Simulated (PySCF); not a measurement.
C₄H₁₀B (SMILES CC[B]CC), doublet, at a GFN2-xTB geometry. Base run: MN15/def2-SV(P) run with PySCF.

Input for PySCF:
```python
from pyscf import gto, scf, dft

mol = gto.M(
    atom='''
C     2.55212028   -0.07843849   -0.01544216
C     1.05655245   -0.00288077   -0.34797966
B     0.04156866   -0.02548473    0.83927387
C    -1.51732436    0.02806243    0.73690154
C    -2.10609985    0.06146758   -0.68549591
H     2.84591760    0.75773816    0.61521392
H     2.77845154   -0.99977036    0.51670143
H     3.15644481   -0.05098582   -0.92124247
H     0.88251678    0.91104010   -0.92989826
H     0.81602139   -0.83073037   -1.02679224
H    -1.88561090    0.90774568    1.27658887
H    -1.95683364   -0.82525043    1.26495210
H    -1.81592791   -0.82862133   -1.23934096
H    -1.74642232    0.93309464   -1.22769903
H    -3.19389164    0.10389871   -0.65275541
''',
    basis='def2-sv(p)',
    spin=1,
    verbose=4,
)

mf = dft.UKS(mol)
mf.xc = 'mn15'
mf.kernel()
mf.analyze()
```

The base run was repeated with changes; each row names its change, and settings that it needs were set with it.

```
change                                     ΔE vs base (µEh)  grid points  electrons on the grid
-----------------------------------------  ----------------  -----------  ---------------------
base                                                    0.0       168600               38.99995
grids.prune = dft.gen_grid.sg1_prune                   38.7        74816               39.00027
grids.prune = dft.gen_grid.treutler_prune             -17.3       144376               38.99995
grids.atom_grid = (30, 110)                            2998        36960               38.99912
grids.level = 1                                        86.4        50624               39.00031
grids.becke_scheme = stratmann                         -1.3       168600               38.99995
grids.level = 0                                        5787        11632               38.99448
grids.radi_method = mura_knowles                       -2.5       160648               38.99995
grids.atom_grid = (50, 194)                           -54.0        99304               39.00024
grids.level = 4                                        -4.4       299616               39.00000
grids.radi_method = gauss_chebyshev                    11.0       164352               38.99994
```

Open shells are given as the SCF converged; they aren't shown to be the lowest states, and a large step between rows can be another state.
